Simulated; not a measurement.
Harmonic frequencies (cm⁻¹) at PBE0-D4/def2-TZVP from the program: 59, 68, 72, 100, 106, 126, 154, 198, 216, 274, 284, 544, 592, 614, 679, 695, 709, 814, 903, 1010, 1010, 1218, 1219, 1440, 1442, 1446, 1451, 2274, 2292, 2297, 3030, 3031, 3104, 3105, 3118, 3118.

Question: Which molecule is it?
A. `[CH3][AlH-]([CH3])[NH3+]`
B. `C[BH-](C)[OH2+]`
C. `[SiH3][O+]([SiH3])[InH3-]`
D. `[CH3][Al-]([CH3])([F])[AsH3+]`

Answer: D.

Wall-clock times of runs on species here: PBE0-D4/def2-TZVP vibrational analysis (4 runs), 2.1 to 11 min each. They ran on 2 to 4 threads of Arm Neoverse V2 or Intel Xeon at 2.5 GHz (where recorded), plus one NVIDIA H100 GPU for one of the runs. Some shared hosts and GPUs; development build.
